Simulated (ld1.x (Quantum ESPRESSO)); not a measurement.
# polonium (Po): one change to a TM potential, before and after

```
Element                 : polonium
Generator               : ld1.x (Quantum ESPRESSO) 7.5
Type                    : norm-conserving Troullier–Martins (Kleinman–Bylander form)
Functional              : PBE
Relativity              : scalar-relativistic
Frozen core             : [Xe] 4f14
Valence charge          : 16
Reference configuration : 5d10 6s2 6p3 (charge +1)
Partial waves           : 6s (bound): rc 1.70 bohr; 6p (bound): rc 2.40 bohr; 5d (bound): rc 1.10 bohr; 5f channel at 0.2 Ry: rc 2.55 bohr
Local potential         : all-electron potential smoothed inside 2.00 bohr (lloc = -2)
Core correction         : none
```

Change: wave 6s (bound): rc 1.70 bohr becomes 6s (bound): rc 1.52 bohr.

Cutoffs: the cutoffs (Ry, on a coarse ladder) from which the occupation-weighted sum of valence levels, in a spherical-Bessel basis at the reference potential, stays within 10 and 1 mRy of its value at 400 Ry; they do not see the model core or the augmentation charge, which bear on the density cutoff. Errors are all-electron minus pseudo energies relative to the spin-unpolarised reference configuration.

Task: What does the change do?

Result: The potential gets neither clearly harder nor softer (100 Ry and 140 Ry → 100 Ry and 160 Ry); the d channel sets the loose cutoff, while the largest relative change is in s, which becomes harder; of the 7 tests that both files solve, the error grows in 0 and shrinks in 1 by more than 15 % and 0.3 meV (median size 3.8 → 3.9 meV); neither file shows a bound ghost.

| quantity | base | changed |
| --- | --- | --- |
| cutoff, loose | 100 Ry | 100 Ry |
| cutoff, tight | 140 Ry | 160 Ry |
| loose cutoff by channel (10 mRy a level) | s 25 Ry, p 10 Ry, d 50 Ry | s 35 Ry, p 10 Ry, d 50 Ry |
| bound ghosts | none | none |
| error for 5d10 6s2 6p4, meV [ΔE -9.21 eV] | +7.5 | +7.5 |
| error for 5d10 6s2 6p2, meV [ΔE 17.00 eV] | -3.8 | -3.9 |
| error for 5d10 6s2 6p1, meV [ΔE 42.50 eV] | -2.8 | -2.9 |
| error for 5d10 6s2 6p4.3, meV [ΔE -10.59 eV] | +9.8 | +9.7 |
| error for 5d10 6s2 6p0, meV [ΔE 77.10 eV] | -0.6 | -0.2 |
| error for 5d9 6s2 6p5, meV [ΔE 20.14 eV] | -227 | -205 |
| error for 5d10 6s2 6p3.5, meV [ΔE -5.52 eV] | +3.6 | +3.6 |
| s: phases at 2.75 bohr within 0.05 rad from the reference energy up to (Ry; the scan ends near 5) | 0.6 | 0.3 |
| p: phases at 2.75 bohr within 0.05 rad from the reference energy up to (Ry; the scan ends near 5) | 1.5 | 1.5 |
| d: phases at 2.75 bohr within 0.05 rad from the reference energy up to (Ry; the scan ends near 5) | -0.2 | -0.2 |
| f: phases at 2.75 bohr within 0.05 rad from the reference energy up to (Ry; the scan ends near 5) | 2.7 | 2.7 |

Run times: of two timed runs behind this, the shorter needed 1.4 s of wall time and the longer 1.5 s, on one thread (processor not recorded).
